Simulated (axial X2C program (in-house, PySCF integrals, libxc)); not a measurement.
**Photoelectron levels of FlS by EOM-IP-CCSD**

Calculated with an in-house all-electron X2C program for linear molecules (integrals from PySCF): two-component X2C with atomic mean-field Coulomb and Gaunt terms, Gaussian nuclei, basis Fl dyall-cv3z, S dyall-av3z with contracted cores.

R = 2.225 Å (0.920 times 2.419 Å, the PBE0 minimum at charge 0 for the lowest determinant).

Vertical ionisation energies of FlS to the states of FlS⁺:

| Ω of FlS⁺ | vertical IE (eV) | above lowest (cm⁻¹) | ionised spinor | one-hole weight |
| --- | --- | --- | --- | --- |
| 1/2 | 9.019 | 0 | 65% S pπ, 16% S pσ, 7% Fl pσ | 0.93 |
| 3/2 | 9.105 | 693 | 87% S pπ, 6% Fl pπ | 0.93 |
| 1/2 | 10.924 | 15360 | 35% Fl pπ, 23% Fl pσ, 21% S pσ | 0.96 |

This point took 21 s on 1 thread of Arm Neoverse V2, with other jobs on the host.

Reference electrons by ω block (each with its −ω partner): 1/2: 36, 3/2: 19, 5/2: 8, 7/2: 2. 20 electrons of FlS correlated (inner shells frozen), 88 natural virtual spinors (a truncated set); levels can be off by some tenths of an eV. Roots sought by Ω: (1/2: 4, 3/2: 3, 5/2: 1); the list ends where they run out and leaves out roots under 60 % one-particle weight. The solver can skip a root, and states that need a further excitation, which the method places far too high, are missing though they may lie low or lowest. T1 of the reference 0.020 (Lee–Taylor). Number of frozen shells: Fl 6 s, 5 p, 3 d, 2 f; S 2 s, 1 p.
